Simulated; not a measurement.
Z-matrix (Å, degrees):
```
C
B 1 1.565
H 1 1.095 2 113.8
H 1 1.092 2 115.6 3 -127.5
H 1 1.102 2 105.6 3 116.1
C 2 1.548 1 119.4 3 -24.5
In 2 2.267 1 120.5 3 157.2
C 6 1.337 2 123.9 1 -160.7
H 6 1.093 2 119.2 1 15.1
H 7 1.741 2 122.2 1 -81.1
H 7 1.740 2 125.7 1 97.7
H 8 1.086 6 122.8 2 175.3
H 8 1.088 6 121.4 2 -3.1
```

The species carries charge 0 and has multiplicity 1. In: def2 effective core potential.

(1) List the CAM-B3LYP/def2-TZVPP orbital energies in eV. (Estimate.)

Answers

(1) The program gave: Occupied: -279.50, -278.66, -278.20, -185.73, -128.64, -85.41, -85.06, -85.03, -23.42, -22.35, -22.15, -22.15, -22.07, -21.98, -21.36, -18.12, -15.46, -14.13, -13.47, -12.87, -12.36, -12.13, -10.72, -9.84, -8.90, -7.94. Lowest empty: -0.90, -0.69, 1.51, 1.72, 1.85, 2.24, 2.39, 2.69.
